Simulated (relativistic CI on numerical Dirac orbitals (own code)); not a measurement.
# Sg LXXXIX: sensitivity of the levels to the model

Base calculation: Dirac-Coulomb-Breit CI, separate exchange-only KLI orbitals for each configuration, model QED, unscaled Slater integrals.

Configurations in the expansion (outside the closed core [Ne]): 3s²3p⁶, 3s²3p⁵3d, 3s3p⁶3d, 3s²3p⁵4s, 3s²3p⁵4p, 3s²3p⁵4d, 3s²3p⁵4f, 3s3p⁶4s, 3s3p⁶4p, 3p⁶3d4p, 3s3p⁶4d, 3s²3p⁵5s, 3s3p⁶4f, 3s²3p⁵5p, 3s²3p⁵5d, 3s²3p⁵5f, 3s²3p⁵5g, 3s²3p⁵6s, 3s3p⁶5s, 3s²3p⁵6p, 3s²3p⁵6d, 3s3p⁶5p, 3p⁶3d², 3p⁵3d³, 3p⁵3d²4s, 3p⁵3d²4p, 3p⁵3d²4d, 3p⁵3d²4f, 3p⁶3d4s, 3p⁵3d4s², 3p⁵3d4s4p, 3p⁵3d4s4d, 3p⁵3d4s4f. Double excitations out of closed p, d and f shells are left out; levels of such configurations are missing from the list, as are those of other unlisted configurations, and high levels can miss mixing partners. These lack a partner that the ground configuration has and come out too high: 3s²3p⁵5s, 3s²3p⁵5p, 3s²3p⁵5d, 3s²3p⁵5f, 3s²3p⁵5g.

Variants: (1) configuration mixing switched off. Shifts of the energy above 3s²3p⁶ ¹S0, in eV, for the lowest level and the first level of each name with at least 55 % of one term (blank where a level changes its place among those of its configuration and J or its character, or is not in the variant):

```
        Level     Base   Δ(1)
   3s²3p⁶ ¹S0     0.00   0.00
3s²3p⁵3d ³P°0   382.94  -1.12
3s²3p⁵3d ³P°1   403.04  -1.12
3s²3p⁵3d ³F°4   804.11  -1.02
3s²3p⁵3d ³D°3   831.17  -1.15
3s²3p⁵3d ¹P°1   877.65  -1.15
3s²3p⁵3d ³F°2  2538.96  -1.05
  3s3p⁶3d ³D1  2936.77  -0.57
  3s3p⁶3d ³D2  2949.17  -0.60
  3s3p⁶3d ³D3  3347.55  -0.62
  3s3p⁶3d ¹D2  3371.78  -0.60
3s²3p⁵4s ³P°2  5189.61  -0.81
3s²3p⁵4s ¹P°1  5196.44  -0.82
   3p⁶3d² ³F2  5899.77  +0.32
   3p⁶3d² ³P0  5941.93  +0.14
 3s²3p⁵4p ³D3  6177.14  -0.96
 3s²3p⁵4p ¹P1  6177.17  -0.72
 3s²3p⁵4p ³P2  6187.11  -1.01
 3s²3p⁵4p ¹S0  6221.33  -0.59
   3p⁶3d² ³F3  6304.82  +0.41
   3p⁶3d² ¹G4  6326.25  +0.48
   3p⁶3d² ³P1  6332.34  +0.36
```

At this charge energies of transitions that change n are usually good to better than 1 %, and those within a shell (Δn = 0) to a few per cent.

Ionisation energy from the two ground configurations alone: base 13603.4 eV. The NIST ASD value (theoretical) is 13600 eV.

LS names give the leading component of a level, which can be under half, so a name can repeat, a term be missing and a line seem to break the LS rules.

Of two timed runs behind this, the shorter took 3.8 s of wall time and the longer 3.9 s, on one thread of Arm Neoverse V2. The hosts were shared with other jobs, which can slow a run.
